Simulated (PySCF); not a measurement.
BF2, charge +1, singlet, geometry from GFN2-xTB (a state made from the parent by changing its charge), with bond 1-2 at 2.4 times its length; CASSCF(4,6)/def2-SVP in PySCF.

Input for PySCF:
```python
from pyscf import gto, scf, mcscf
import numpy

mol = gto.M(
    atom='''
F     0.000000    0.000000   -2.925499
B     0.000000    0.000000    0.000000
F     0.000000    0.000000    1.218958
''',
    basis='def2-svp',
    charge=1,
    spin=0,
    verbose=4,
)

mf = scf.RHF(mol)
mf.kernel()
mc = mcscf.CASSCF(mf, 6, 4)
mc.fix_spin_(ss=0.0)
mc.kernel()
occ = numpy.linalg.eigvalsh(mc.fcisolver.make_rdm1(mc.ci, mc.ncas, mc.nelecas))[::-1]
ss = mc.fcisolver.spin_square(mc.ci, mc.ncas, mc.nelecas)[0]
print('natural occupations', occ.round(4), ' <S^2>', round(ss, 4))
```

What does PySCF print? Leave out banner, timings and long lists.


```
PySCF version 2.14.0

[INPUT] verbose = 4
[INPUT] num. atoms = 3
[INPUT] num. electrons = 22
[INPUT] charge = 1
[INPUT] spin (= nelec alpha-beta = 2S) = 0
[INPUT] symmetry False subgroup None
[INPUT] Mole.unit = angstrom
[INPUT] Symbol           X                Y                Z      unit          X                Y                Z       unit  Magmom
[...]
nuclear repulsion = 38.0176489519962
number of shells = 18
number of NR pGTOs = 72
number of NR cGTOs = 42
basis = def2-svp
ecp = {}

******** <class 'pyscf.scf.hf.RHF'> ********
method = RHF
initial guess = minao
damping factor = 0
level_shift factor = 0
DIIS = <class 'pyscf.scf.diis.CDIIS'>
diis_start_cycle = 1
diis_space = 8
diis_damp = 0
SCF conv_tol = 1e-09
SCF conv_tol_grad = None
SCF max_cycles = 50
direct_scf = True
direct_scf_tol = 1e-13
Set gradient conv threshold to 3.16228e-05
Initial guess from minao.
init E= -223.023462143355
[...]
cycle= 1 E= -222.301747593289  delta_E= 0.722  |g|= 0.916  |ddm|= 1.81
[...]
cycle= 2 E= -210.729793088486  delta_E= 11.6  |g|= 3.22  |ddm|=    4
[...]
cycle= 3 E= -222.406423977977  delta_E= -11.7  |g|= 0.747  |ddm|= 3.95
[...]
cycle= 4 E= -222.49718971791  delta_E= -0.0908  |g|= 0.522  |ddm|= 0.255
[...]
cycle= 5 E= -222.678655180722  delta_E= -0.181  |g|= 0.199  |ddm|= 0.709
[...]
cycle= 6 E= -222.714147521075  delta_E= -0.0355  |g|= 0.169  |ddm|= 0.366
[...]
cycle= 7 E= -222.711092248509  delta_E= 0.00306  |g|= 0.266  |ddm|= 0.253
[...]
cycle= 8 E= -222.70817639492  delta_E= 0.00292  |g|= 0.289  |ddm|= 0.0313
[...]
cycle= 9 E= -222.720255747515  delta_E= -0.0121  |g|= 0.151  |ddm|= 0.109
[...]
cycle= 10 E= -222.72437402456  delta_E= -0.00412  |g|= 0.0284  |ddm|= 0.0951
[...]
cycle= 11 E= -222.724530719331  delta_E= -0.000157  |g|= 0.00273  |ddm|= 0.0221
[...]
cycle= 12 E= -222.724532832924  delta_E= -2.11e-06  |g|= 0.0004  |ddm|= 0.00317
[...]
cycle= 13 E= -222.724532888856  delta_E= -5.59e-08  |g|= 0.000105  |ddm|= 0.000645
[...]
cycle= 14 E= -222.724532891972  delta_E= -3.12e-09  |g|= 1.6e-05  |ddm|= 9.49e-05
[...]
cycle= 15 E= -222.724532892044  delta_E= -7.25e-11  |g|= 3.59e-06  |ddm|= 1.83e-05
[...]
Extra cycle  E= -222.724532892043  delta_E= 9.66e-13  |g|= 3.86e-06  |ddm|= 5.74e-06
converged SCF energy = -222.724532892043

******** <class 'pyscf.mcscf.mc1step.CASSCF'> ********
CAS (2e+2e, 6o), ncore = 9, nvir = 27
max_cycle_macro = 50
max_cycle_micro = 4
conv_tol = 1e-07
conv_tol_grad = None
orbital rotation max_stepsize = 0.02
orbital rotation threshold for CI restart = 0.01
augmented hessian ah_max_cycle = 30
augmented hessian ah_conv_tol = 1e-12
augmented hessian ah_linear dependence = 1e-14
augmented hessian ah_level shift = 1e-08
augmented hessian ah_start_tol = 2.5
augmented hessian ah_start_cycle = 3
augmented hessian ah_grad_trust_region = 3
kf_trust_region = 3
kf_interval = 4
ci_response_space = 4
ci_grad_trust_region = 3
with_dep4 0
natorb = False
canonicalization = True
sorting_mo_energy = False
ao2mo_level = 2
internal_rotation = False
******** <class 'pyscf.fci.addons.SpinPenaltyFCISolver'> ********
max. cycles = 50
conv_tol = 1e-08
davidson only = True
linear dependence = 1e-12
level shift = 0.001
max iter space = 12
nroots = 1
pspace_size = 400
spin = None
CASCI E = -222.903120600115  S^2 = 0.0000000
Set conv_tol_grad to 0.000316228
macro iter   1 ( 21 JK    4 micro), CASSCF E = -222.924964726102  dE = -2.18441260e-02  S^2 = 0.0000000
               |grad[o]|=0.178  |grad[c]|=0.0264  |ddm|=0.0662  |maxRot[o]|=  0.2
macro iter   2 ( 21 JK    4 micro), CASSCF E = -222.928517666458  dE = -3.55294036e-03  S^2 = 0.0000000
               |grad[o]|=0.0224  |grad[c]|=0.0162  |ddm|=0.0119  |maxRot[o]|=0.311
macro iter   3 ( 21 JK    4 micro), CASSCF E = -222.935075362873  dE = -6.55769641e-03  S^2 = 0.0000000
               |grad[o]|=0.0175  |grad[c]|=0.0144  |ddm|=0.0053  |maxRot[o]|=0.311
macro iter   4 ( 21 JK    4 micro), CASSCF E = -222.940062740879  dE = -4.98737801e-03  S^2 = 0.0000000
               |grad[o]|=0.0125  |grad[c]|=0.0125  |ddm|=0.00453  |maxRot[o]|=0.312
macro iter   5 ( 21 JK    4 micro), CASSCF E = -222.943757612448  dE = -3.69487157e-03  S^2 = 0.0000000
               |grad[o]|=0.00905  |grad[c]|=0.00691  |ddm|=0.00237  |maxRot[o]|=0.312
macro iter   6 ( 21 JK    4 micro), CASSCF E = -222.944957959892  dE = -1.20034744e-03  S^2 = 0.0000000
               |grad[o]|=0.00388  |grad[c]|=0.00174  |ddm|=0.00176  |maxRot[o]|=0.261
macro iter   7 ( 13 JK    3 micro), CASSCF E = -222.944982230720  dE = -2.42708285e-05  S^2 = 0.0000000
               |grad[o]|=0.00073  |grad[c]|=0.000297  |ddm|=0.000423  |maxRot[o]|=0.081
macro iter   8 ( 21 JK    4 micro), CASSCF E = -222.945109390809  dE = -1.27160088e-04  S^2 = 0.0000000
               |grad[o]|=0.000254  |grad[c]|=0.00538  |ddm|=0.0016  |maxRot[o]|=0.288
macro iter   9 ( 21 JK    4 micro), CASSCF E = -222.945918431779  dE = -8.09040970e-04  S^2 = 0.0000000
               |grad[o]|=0.0012  |grad[c]|=0.00797  |ddm|=0.000926  |maxRot[o]|=0.311
macro iter  10 ( 21 JK    4 micro), CASSCF E = -222.947469447246  dE = -1.55101547e-03  S^2 = 0.0000000
               |grad[o]|=0.00151  |grad[c]|=0.00443  |ddm|=0.000749  |maxRot[o]|=0.273
macro iter  11 ( 21 JK    4 micro), CASSCF E = -222.949063047965  dE = -1.59360072e-03  S^2 = 0.0000000
               |grad[o]|=0.0531  |grad[c]|=0.00654  |ddm|=0.00454  |maxRot[o]|=0.303
macro iter  12 ( 21 JK    4 micro), CASSCF E = -222.950101347197  dE = -1.03829923e-03  S^2 = 0.0000000
               |grad[o]|=0.0314  |grad[c]|=0.0235  |ddm|=0.0132  |maxRot[o]|=0.221
macro iter  13 ( 21 JK    4 micro), CASSCF E = -222.950412896246  dE = -3.11549049e-04  S^2 = 0.0000000
               |grad[o]|=0.0144  |grad[c]|=0.0218  |ddm|=0.00904  |maxRot[o]|=0.193
macro iter  14 (  7 JK    2 micro), CASSCF E = -222.950498840644  dE = -8.59443986e-05  S^2 = 0.0000000
               |grad[o]|=0.00412  |grad[c]|=0.00671  |ddm|=0.304  |maxRot[o]|=0.0699
[...]
macro iter  21 (  7 JK    2 micro), CASSCF E = -222.951431530834  dE = -1.41600505e-04  S^2 = 0.0000000
               |grad[o]|=0.00166  |grad[c]|=0.00348  |ddm|=0.0126  |maxRot[o]|=0.0699
macro iter  22 (  7 JK    2 micro), CASSCF E = -222.951605848051  dE = -1.74317217e-04  S^2 = 0.0000000
               |grad[o]|=0.00158  |grad[c]|=0.00401  |ddm|=0.0118  |maxRot[o]|=0.0699
macro iter  23 (  7 JK    2 micro), CASSCF E = -222.951781674003  dE = -1.75825952e-04  S^2 = 0.0000000
               |grad[o]|=0.00157  |grad[c]|=0.00347  |ddm|=0.00993  |maxRot[o]|=0.0699
macro iter  24 ( 21 JK    4 micro), CASSCF E = -222.952094981201  dE = -3.13307198e-04  S^2 = 0.0000000
               |grad[o]|=0.00158  |grad[c]|=0.0061  |ddm|=0.00803  |maxRot[o]|=0.151
macro iter  25 ( 12 JK    3 micro), CASSCF E = -222.952172319930  dE = -7.73387293e-05  S^2 = 0.0000000
               |grad[o]|=0.00212  |grad[c]|=0.00217  |ddm|=0.0278  |maxRot[o]|=0.149
macro iter  26 ( 21 JK    4 micro), CASSCF E = -222.952284998676  dE = -1.12678746e-04  S^2 = 0.0000000
               |grad[o]|=0.00216  |grad[c]|=0.00325  |ddm|=0.00939  |maxRot[o]|=0.0925
macro iter  27 ( 20 JK    4 micro), CASSCF E = -222.952316485923  dE = -3.14872473e-05  S^2 = 0.0000000
               |grad[o]|=0.00145  |grad[c]|=0.00275  |ddm|=0.0098  |maxRot[o]|=0.0902
macro iter  28 ( 16 JK    4 micro), CASSCF E = -222.952323978919  dE = -7.49299593e-06  S^2 = 0.0000000
               |grad[o]|=0.000968  |grad[c]|=0.00323  |ddm|=0.00999  |maxRot[o]|=0.0898
macro iter  29 (  7 JK    2 micro), CASSCF E = -222.952328569954  dE = -4.59103418e-06  S^2 = 0.0000000
               |grad[o]|=0.000675  |grad[c]|=0.000668  |ddm|=0.00415  |maxRot[o]|=0.0699
macro iter  30 (  7 JK    2 micro), CASSCF E = -222.952332127682  dE = -3.55772798e-06  S^2 = 0.0000000
               |grad[o]|=0.000618  |grad[c]|=0.000719  |ddm|=0.00446  |maxRot[o]|=0.0699
macro iter  31 (  7 JK    2 micro), CASSCF E = -222.952334896683  dE = -2.76900187e-06  S^2 = 0.0000000
               |grad[o]|=0.000617  |grad[c]|=0.000713  |ddm|=0.0049  |maxRot[o]|=0.0699
macro iter  32 (  7 JK    2 micro), CASSCF E = -222.952337095533  dE = -2.19884976e-06  S^2 = 0.0000000
               |grad[o]|=0.000616  |grad[c]|=0.000783  |ddm|=0.00549  |maxRot[o]|=0.0699
macro iter  33 (  7 JK    2 micro), CASSCF E = -222.952338831684  dE = -1.73615115e-06  S^2 = 0.0000000
               |grad[o]|=0.000597  |grad[c]|=0.000879  |ddm|=0.00619  |maxRot[o]|=0.0697
macro iter  34 (  6 JK    2 micro), CASSCF E = -222.952339815235  dE = -9.83550166e-07  S^2 = 0.0000000
               |grad[o]|=0.00053  |grad[c]|=0.000603  |ddm|=0.003  |maxRot[o]|= 0.05
macro iter  35 ( 20 JK    4 micro), CASSCF E = -222.952339327781  dE =  4.87453292e-07  S^2 = 0.0000000
               |grad[o]|=0.000403  |grad[c]|=0.000466  |ddm|=0.00318  |maxRot[o]|=0.0363
macro iter  36 ( 12 JK    3 micro), CASSCF E = -222.952339842090  dE = -5.14308311e-07  S^2 = 0.0000000
               |grad[o]|=0.000413  |grad[c]|=0.000272  |ddm|=0.00202  |maxRot[o]|=0.0417
macro iter  37 ( 12 JK    4 micro), CASSCF E = -222.952340429803  dE = -5.87713515e-07  S^2 = 0.0000000
               |grad[o]|=0.00039  |grad[c]|=0.000242  |ddm|=0.00144  |maxRot[o]|=0.00143
macro iter  38 ( 11 JK    4 micro), CASSCF E = -222.952340954236  dE = -5.24432465e-07  S^2 = 0.0000000
               |grad[o]|=0.000332  |grad[c]|=0.000257  |ddm|=0.00138  |maxRot[o]|=0.00324
macro iter  39 ( 15 JK    4 micro), CASSCF E = -222.952341448008  dE = -4.93772660e-07  S^2 = 0.0000000
               |grad[o]|=0.000321  |grad[c]|=0.000252  |ddm|=0.00124  |maxRot[o]|=0.00607
macro iter  40 ( 13 JK    4 micro), CASSCF E = -222.952341904158  dE = -4.56150104e-07  S^2 = 0.0000000
               |grad[o]|=0.000316  |grad[c]|=0.000223  |ddm|=0.00124  |maxRot[o]|=0.00302
macro iter  41 ( 10 JK    4 micro), CASSCF E = -222.952342323700  dE = -4.19542175e-07  S^2 = 0.0000000
               |grad[o]|=0.000307  |grad[c]|=0.000244  |ddm|=0.00117  |maxRot[o]|=0.00166
macro iter  42 (  9 JK    4 micro), CASSCF E = -222.952342729284  dE = -4.05583933e-07  S^2 = 0.0000000
               |grad[o]|=0.000303  |grad[c]|=0.000234  |ddm|=0.00116  |maxRot[o]|=0.00196
macro iter  43 ( 10 JK    4 micro), CASSCF E = -222.952343124895  dE = -3.95610840e-07  S^2 = 0.0000000
               |grad[o]|=0.000298  |grad[c]|=0.000222  |ddm|=0.00117  |maxRot[o]|=0.00181
macro iter  44 ( 10 JK    4 micro), CASSCF E = -222.952343495983  dE = -3.71087424e-07  S^2 = 0.0000000
               |grad[o]|=0.000293  |grad[c]|=0.000223  |ddm|=0.00111  |maxRot[o]|=0.0017
macro iter  45 ( 10 JK    4 micro), CASSCF E = -222.952343888189  dE = -3.92206033e-07  S^2 = 0.0000000
               |grad[o]|=0.000283  |grad[c]|=0.000206  |ddm|=0.00126  |maxRot[o]|=0.00204
macro iter  46 (  9 JK    4 micro), CASSCF E = -222.952344275992  dE = -3.87803681e-07  S^2 = 0.0000000
               |grad[o]|=0.000283  |grad[c]|=0.000188  |ddm|=0.0013  |maxRot[o]|=0.00169
macro iter  47 (  9 JK    4 micro), CASSCF E = -222.952344663264  dE = -3.87271996e-07  S^2 = 0.0000000
               |grad[o]|=0.000271  |grad[c]|=0.000182  |ddm|=0.00135  |maxRot[o]|=0.00209
macro iter  48 (  3 JK    1 micro), CASSCF E = -222.952344770111  dE = -1.06846358e-07  S^2 = 0.0000000
               |grad[o]|=0.000269  |grad[c]|=0.000171  |ddm|=0.000425  |maxRot[o]|=0.000638
macro iter  49 (  3 JK    1 micro), CASSCF E = -222.952344858183  dE = -8.80719426e-08  S^2 = 0.0000000
               |grad[o]|=0.000219  |grad[c]|=0.00017  |ddm|=0.000392  |maxRot[o]|=0.000463
1-step CASSCF converged in  49 macro (660 JK 161 micro) steps
CASSCF canonicalization
Density matrix diagonal elements [1.05236355 1.45356512 1.47619241 0.00187905 0.00289935 0.01310052]
CASSCF energy = -222.952344858183
CASCI E = -222.952344858183  E(CI) = -7.71234153012790  S^2 = 0.0000000
natural occupations [1.9895e+00 1.0138e+00 9.8490e-01 7.6000e-03 2.8000e-03 1.4000e-03]  <S^2> 0.0
```
